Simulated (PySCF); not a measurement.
Constitutional and geometric isomers with formula CH8Si3. Isolated molecules, 0 K electronic values unless said otherwise. One relaxed conformer stands for each flexible species; it need not be the lowest. Strings in code marks are SMILES.

Level of theory: PBE0-D3(BJ)/def2-TZVP run with PySCF. Excitations are Tamm–Dancoff values on a coarser integration grid. The basis has no diffuse functions, so Rydberg states are missing or too high.

```csv
species,HOMO (eV),T1 excitation (TDA) (eV),LUMO (eV)
`[SiH2]=C[SiH2][SiH3]` (Si–C–Si–Si torsion 0°),-6.94,2.64,-1.70
`C=[Si]([SiH3])[SiH3]`,?,?,-1.72
`C[SiH2][SiH]=[SiH2]` (C–Si–Si–Si torsion 105°),-5.91,1.73,-1.88
`C[Si](=[SiH2])[SiH3]`,-5.72,?,-1.58
`C/[SiH]=[SiH]/[SiH3]`,-5.75,1.81,-1.65
`[SiH2]=C([SiH3])[SiH3]`,?,2.71,-1.96
`[SiH3]C[SiH]=[SiH2]` (Si–Si–C–Si torsion 71°),?,?,-1.88
`[SiH2]1[SiH]([SiH2]1)C`,-6.68,3.69,-1.01
```

Question: What belongs in the gaps?

Answer: 
- `C=[Si]([SiH3])[SiH3]`, HOMO (eV): -6.64
- `C=[Si]([SiH3])[SiH3]`, T1 excitation (TDA) (eV): 2.26
- `C[Si](=[SiH2])[SiH3]`, T1 excitation (TDA) (eV): 1.86
- `[SiH2]=C([SiH3])[SiH3]`, HOMO (eV): -7.11
- `[SiH3]C[SiH]=[SiH2]` (Si–Si–C–Si torsion 71°), HOMO (eV): -5.82
- `[SiH3]C[SiH]=[SiH2]` (Si–Si–C–Si torsion 71°), T1 excitation (TDA) (eV): 1.60
